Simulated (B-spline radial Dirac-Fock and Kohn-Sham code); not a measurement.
**Hs¹⁰⁺: eigenvalues, ΔSCF and the reference**

System: the Hs¹⁰⁺ ion in the configuration [Rn] 5f12 (tabulated as the ground configuration, which this calculation does not bear out).

The density-functional columns are spherical, spin-unpolarised Dirac-Kohn-Sham results without Breit or QED terms: −ε is minus the orbital energy of the initial state and ΔSCF the difference of two total energies. The reference in the last column comes from Dirac-Fock (average of configuration) total-energy differences with a finite nucleus, the Breit interaction including its frequency dependence, and self-energy and vacuum-polarisation corrections. All numbers are from a B-spline atomic structure program, in eV; a selection of levels is shown. For the 1s level of heavy atoms much of the gap between ΔSCF and the reference is the Breit and QED part, -1318.7 eV here; for other levels the error of the functional can be larger.

```tsv
level	LDA −ε	LDA ΔSCF	Dirac-Fock
K (1s)	173512.2	174549.8	173204.8
L1 (2s)	34762.2	34970.7	34940.2
L2 (2p1/2)	33823.1	34105.0	33882.3
L3 (2p3/2)	25001.0	25191.4	25165.2
M1 (3s)	9330.1	9395.4	9471.7
M2 (3p1/2)	8874.4	8946.4	8980.2
M3 (3p3/2)	6759.5	6816.8	6875.6
M4 (3d3/2)	6040.7	6109.8	6129.5
M5 (3d5/2)	5662.5	5727.3	5756.9
N1 (4s)	2718.1	2748.3	2807.4
N2 (4p1/2)	2498.0	2528.7	2572.9
N3 (4p3/2)	1904.0	1930.6	1977.6
N4 (4d3/2)	1558.7	1586.1	1615.5
N5 (4d5/2)	1459.1	1485.4	1515.5
O1 (5s)	793.3	810.4	833.9
O2 (5p1/2)	696.9	713.8	730.4
O3 (5p3/2)	530.2	545.5	566.8
O4 (5d3/2)	388.8	403.5	413.8
O5 (5d5/2)	364.5	378.8	389.5
O6,7 (5f)	196.5	209.3	207.5
P1 (6s)	252.6	263.4	267.2
P2 (6p1/2)	218.0	228.3	226.9
P3 (6p3/2)	180.6	189.7	188.0
```
